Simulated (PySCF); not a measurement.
**Relativistic effects on the NMR shieldings of cis-PdCl2(CNMe)2, C4H6Cl2N2Pd**

Bonds: Pd1-Cl2 2.314 Å, Pd1-Cl3 2.314 Å, Pd1-C4 1.924 Å, Pd1-C10 1.923 Å, C4-N5 1.163 Å, N5-C6 1.406 Å, C10-N11 1.163 Å, N11-C12 1.406 Å. C6 carries H7, H8, H9; C12 carries H13, H14, H15.

[PySCF 2.14 with density-fitted X2C routines: GIAO shieldings; PBE0/pcSseg-1 (x2c-TZVPall-2c with s functions decontracted on Pd), no solvent, Gaussian nuclear model, PBE0-D3(BJ)/def2-SVP geometry]

Equivalent atoms are averaged.

Isotropic shieldings, scalar-relativistic X2C:
| atoms | σ (ppm) |
| --- | --- |
| Pd1 | -18 |
| N5/N11 | 83.8 |
| C4/C10 | 28.6 |
| C6/C12 | 156.4 |
| H7/H8/H9/H13/H14/H15 | 27.95 |

Problem. What does spin–orbit coupling add to each value?

Solution. 
| atoms | place against the nearest atom past Zn | spin change | σ, full (ppm) |
| --- | --- | --- | --- |
| Pd1 | itself | +714 | 696 |
| N5/N11 | 2 bonds away | +1.9 | 85.6 |
| C4/C10 | bonded | +14.7 | 43.3 |
| C6/C12 | 3 bonds away | +0.4 | 156.8 |
| H7/H8/H9/H13/H14/H15 | 4 bonds away | +0.03 | 27.98 |

Spin change: spin–orbit X2C less spin-free X2C; at a heavy nucleus it also holds the spin-dependent field terms, which shield all compounds of the element alike (a few ppm at F already). Among H and C the largest spin change is at C4/C10 (bonded): shielded by 14.7 ppm, so its chemical shift falls against a spin-free estimate.

Problem. How much does spin–orbit coupling lower the total energy, and what happens to the HOMO–LUMO gap?

Solution. With screened-nuclear spin–orbit coupling the energy falls by 13.0 eV, nearly all of it in the cores of the heavy atoms; the gap goes from 5.11 to 5.08 eV.

Run times: of two timed runs behind this (inputs of 15 atoms), the shorter took 2 min of wall time and the longer 7.2 min, on one thread of Intel Xeon Platinum 8488C. The hosts were shared with other jobs, which can slow a run.
